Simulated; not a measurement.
Rn, configuration [Hg] 6p5 5f1 (not the ground configuration). All-electron calculation, Dirac Kohn-Sham, PBE, spin-unpolarised, spherical densities, point nucleus; open shells fill j = l - 1/2 first. Program: a radial shooting solver on a logarithmic mesh with Libxc functionals.

Unscreened Slater integrals over Kohn-Sham orbitals (cm^-1). Large and small components are both included. Empty in this configuration: 5f7/2.

\begin{tabular}{lr}
integral & value \\ \hline
F0(5f5/2,5f5/2) & 11577 \\
F2(5f5/2,5f5/2) & 6724.8 \\
F4(5f5/2,5f5/2) & 4586.9 \\
F0(5f5/2,6p3/2) & 14214 \\
F2(5f5/2,6p3/2) & 631.52 \\
G2(5f5/2,6p3/2) & 60.764 \\
G4(5f5/2,6p3/2) & 38.715 \\
F0(5f5/2,6p1/2) & 14217 \\
G2(5f5/2,6p1/2) & 42.973 \\
F0(5f5/2,6s1/2) & 14220 \\
G3(5f5/2,6s1/2) & 22.018 \\
F0(5f5/2,5f7/2) & 11577 \\
F2(5f5/2,5f7/2) & 6725.0 \\
F4(5f5/2,5f7/2) & 4587.1 \\
G2(5f5/2,5f7/2) & 6725.0 \\
G4(5f5/2,5f7/2) & 4587.1 \\
G6(5f5/2,5f7/2) & 3433.0 \\
F0(6p3/2,6p3/2) & 81015 \\
F2(6p3/2,6p3/2) & 43922 \\
F0(6p3/2,6p1/2) & 85781 \\
G2(6p3/2,6p1/2) & 44673 \\
F0(6p3/2,6s1/2) & 90816 \\
G1(6p3/2,6s1/2) & 53102 \\
F0(6p3/2,5f7/2) & 14210 \\
F2(6p3/2,5f7/2) & 630.03 \\
G2(6p3/2,5f7/2) & 59.675 \\
G4(6p3/2,5f7/2) & 38.020 \\
F0(6p1/2,6p1/2) & 91837 \\
F0(6p1/2,6s1/2) & 98474 \\
G1(6p1/2,6s1/2) & 66169 \\
F0(6p1/2,5f7/2) & 14213 \\
G4(6p1/2,5f7/2) & 26.796 \\
F0(6s1/2,6s1/2) & 107220 \\
F0(6s1/2,5f7/2) & 14216 \\
G3(6s1/2,5f7/2) & 21.291 \\
F0(5f7/2,5f7/2) & 11576 \\
F2(5f7/2,5f7/2) & 6725.3 \\
F4(5f7/2,5f7/2) & 4587.4 \\
F6(5f7/2,5f7/2) & 3433.3 \\
\end{tabular}

The run behind this took 0.19 s on one thread (processor not recorded).
